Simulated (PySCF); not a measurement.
Compound: Cu(SMe2)(OMe), C3H9CuOS (singlet state).
SMILES: `C[O][Cu]<-[S](C)C`

The closed-shell ground state was solved at several levels (PySCF, density fitting, gas phase, non-relativistic). Geometry: PBE0-D3(BJ)/def2-SVP; no solvent, vibrations or thermal averaging.

| level | basis functions | HOMO (eV) | LUMO (eV) | gap (eV) | dipole (D) |
| --- | --- | --- | --- | --- | --- |
| wB97X-D/def2-SVPD | 216 | -7.35 | 1.16 | 8.51 | 7.36 |
| PBE0/pcSseg-1 (pcSseg-2 on Cu) | 210 | -5.27 | -0.16 | 5.11 | 6.96 |
| PBE/pcSseg-1 (pcSseg-2 on Cu) | 210 | -3.95 | -1.05 | 2.90 | 6.28 |

Problem. What might B3LYP/pcSseg-1 (pcSseg-2 on Cu) (210 basis functions) give for the same quantities?

Solution. HOMO -5.06 eV, LUMO -0.39 eV, gap 4.67 eV, dipole 6.85 D.

Problem. Over all these levels, which gives the widest orbital gap and which the narrowest?

Solution. wB97X-D/def2-SVPD (range-separated hybrid) has the widest, 8.51 eV, and PBE/pcSseg-1 (pcSseg-2 on Cu) (GGA) the narrowest, 2.90 eV. Functional and basis both differ between the two, so the spread mixes both effects.

Problem. In the pcSseg-1 (pcSseg-2 on Cu) basis, how does the gap go with the fixed share of exact exchange?

Solution. PBE (0 %) 2.90 eV; B3LYP (20 %) 4.67 eV; PBE0 (25 %) 5.11 eV. Each rise in the share widens the gap here.

Problem. How far do the dipole and the HOMO energy spread over the levels?

Solution. The dipole runs from 6.28 to 7.36 D (mean 6.86 D) and the HOMO from -7.35 to -3.95 eV.

Wall times with 15 atoms in the input: B3LYP/pcSseg-1 Cu:pcSseg-2 NMR shielding, 36 s; PBE0/pcSseg-1 Cu:pcSseg-2 NMR shielding, 54 s; PBE/pcSseg-1 Cu:pcSseg-2 NMR shielding, 55 s; TDDFT wB97X-D/def2-SVPD, 88 s. They ran on one thread of Arm Neoverse V1. Each time covers all that its run computed. The hosts were shared with other jobs, which can slow a run.
